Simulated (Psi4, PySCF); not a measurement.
Two rigid molecules brought together: C2H4 ··· CHF3 (SMILES C=C and FC(F)F), singlet. Monomers: optimised at B3LYP-D3(BJ) (def2-TZVP), held rigid. Orientation: lowest of the rigid-body minima from ten starts at GFN2-xTB. Only R, the distance of the centres of mass, is varied, so the lowest point isn't the relaxed dimer.

Levels: RKS-B3LYP/6-31G* = restricted B3LYP/6-31G*, spherical d, no counterpoise correction run with PySCF; SAPT0/jun-cc-pVDZ, frozen core (Psi4).

Interaction energies in kcal/mol:

```csv
R / Å,RKS-B3LYP/6-31G*
3.34,8.28
3.51,3.51
3.70,0.59
3.91,-0.95
4.14,-1.55
4.30,-1.64
4.62,-1.47
4.94,-1.12
5.45,-0.59
6.10,-0.25
7.09,-0.12
8.42,-0.06
```

Problem. Estimate the SAPT0/jun-cc-pVDZ values at these points.

Solution. 3.34: 6.89; 3.51: 2.77; 3.70: 0.22; 3.91: -1.14; 4.14: -1.68; 4.30: -1.74; 4.62: -1.55; 4.94: -1.24; 5.45: -0.81; 6.10: -0.48; 7.09: -0.23; 8.42: -0.11 (kcal/mol).
